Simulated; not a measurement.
Isoelectronic series with 43 electrons, all held in the configuration [Kr] 4d7, which need not be the ground one along the series. Method: scalar-relativistic Kohn-Sham, BLYP, spin-unpolarised, spherical densities, finite nucleus; Fermi nuclear charge, rms radius of each element as measured or else 0.836 A^(1/3) + 0.57 fm; computed with a radial shooting solver on a logarithmic mesh with Libxc functionals. Total energies (hartree) and orbital eigenvalues (eV):

| ion | E (hartree) | 4d | 4p |
|---|---|---|---|
| Es56+ | -31430.9756 | -3535.725 | -3958.240 |
| Fm57+ | -32216.3537 | -3650.055 | -4085.064 |
| Md58+ | -33015.7322 | -3766.212 | -4214.051 |
| No59+ | -33829.1598 | -3884.202 | -4345.216 |
| Lr60+ | -34656.4261 | -4004.029 | -4478.576 |
| Rf61+ | -35498.8052 | -4125.692 | -4614.138 |
| Db62+ | -36356.1624 | -4249.199 | -4751.919 |
| Sg63+ | -37228.8406 | -4374.551 | -4891.933 |
| Bh64+ | -38117.2004 | -4501.754 | -5034.194 |
| Hs65+ | -39021.8890 | -4630.808 | -5178.716 |
| Mt66+ | -39941.7744 | -4761.726 | -5325.521 |
| Ds67+ | -40878.8299 | -4894.504 | -5474.617 |
| Rg68+ | -41833.9450 | -5029.144 | -5626.016 |

Run times: 13 timed runs behind this needed 0.14 to 0.15 s of wall time each (median 0.14 s), on one thread (processor not recorded).
